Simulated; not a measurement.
Basis-set series for CH4BNSSi, SMILES `B[SiH2]SC#N`. The species carries charge 0 and has multiplicity 1. All single points use the PBE0-D4/def2-TZVP geometry. It is one conformer, not always the lowest.

```xyz
9

B    -0.4625    1.2365   -0.1748
Si   -0.8697   -0.5719   -0.7895
S     1.2745    0.0929   -0.3192
C     1.4070   -0.5857    1.2187
N     1.5425   -1.0441    2.2690
H    -0.3133    2.0517   -1.0374
H    -0.6350    1.5418    0.9633
H    -0.8314   -0.9794   -2.2153
H    -1.1119   -1.7416    0.0851
```

```tsv
functional	basis	functions	energy (Eh)	HOMO (eV)	LUMO (eV)
PBE0-D4	def2-SVP	98	-807.04411	-8.04	-1.73
PBE0-D4	def2-TZVPP	233	-807.42131	-8.02	-1.86
ωB97M-V	def2-SVP	98	-807.35205	-10.03	0.26
ωB97M-V	def2-TZVPP	233	-807.73435	-10.05	-0.02
```

**Question.** Give the rows for def2-QZVPP. (An estimate is asked.)

**Answer.** Computed: 
| functional | basis | functions | energy (Eh) | HOMO (eV) | LUMO (eV) |
| --- | --- | --- | --- | --- | --- |
| PBE0-D4 | def2-QZVPP | 431 | -807.44911 | -8.03 | -1.89 |
| ωB97M-V | def2-QZVPP | 431 | -807.76011 | -10.06 | -0.14 |

Wall-clock times of runs on this molecule (9 atoms): PBE0-D4/def2-SVP single point, 1.7 s; PBE0-D4/def2-QZVPP single point, 14 s; wB97M-V/def2-TZVPP single point, 19 s; PBE0-D4/def2-TZVP vibrational analysis, 3.3 min. They ran on 2 threads of Arm Neoverse V1. The hosts were shared, and the program was a development build.
